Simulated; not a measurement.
Program: an electronic-structure code.

Input file:

```yaml
crystal:
  periodic: [false, false, false]
  atoms:
    - { symbol: B, position_ang: [-0.703702, -1.950163, -1.158718] }
    - { symbol: O, position_ang: [-1.013619, -0.731667, -0.682618] }
    - { symbol: C, position_ang: [0.051901, 0.022729, 0.033502] }
    - { symbol: B, position_ang: [0.534193, -0.584352, 1.363803] }
    - { symbol: B, position_ang: [1.247983, 0.477611, -0.823747] }
    - { symbol: Si, position_ang: [-0.779288, 1.694641, 0.560089] }
    - { symbol: H, position_ang: [-1.568683, -2.512572, -1.715727] }
    - { symbol: H, position_ang: [0.36303, -2.424384, -1.029274] }
    - { symbol: H, position_ang: [1.292281, 0.009555, 2.028377] }
    - { symbol: H, position_ang: [0.128438, -1.625017, 1.716341] }
    - { symbol: H, position_ang: [1.322769, 0.154787, -1.947102] }
    - { symbol: H, position_ang: [2.069919, 1.16291, -0.35054] }
    - { symbol: H, position_ang: [-1.206121, 2.375538, -0.637485] }
    - { symbol: H, position_ang: [-1.922734, 1.377366, 1.379679] }
    - { symbol: H, position_ang: [0.161833, 2.502219, 1.29282] }
basis:
  gaussian: { orbitals: STO-3G }
hamiltonian:
  xc: r2scanh
  dispersion: d4
md:
  timestep: 1.0
  n_steps: 25
  ensemble: nve
  temperature: 200.0
  initial_velocities: maxwell_boltzmann
  seed: 641565
  friction: 0.005
  temperature_schedule: [{ n_steps: 10, end_temperature: 100.0 }]
scf:
  lower_state_search: "off"
```

Launched with:

```bash
$ dft run input.yaml --threads 1 --pin off --max-ram 2048MiB --backend cpu --events-out ev --progress --plain --runs-dir out
```

Task: What happens when this is run?

Result: The input was rejected before any iteration.

```
Error: invalid value for `md.friction`: only applies to ensemble: nvt_langevin or npt_langevin — drop it or switch ensemble
```

Run time: the r2SCANh-D4/STO-3G dynamics run behind this (15 atoms in its input) lasted 0.01 s of wall time on one thread of Arm Neoverse V2. The host was shared, so the time is rough. The program was a development build.
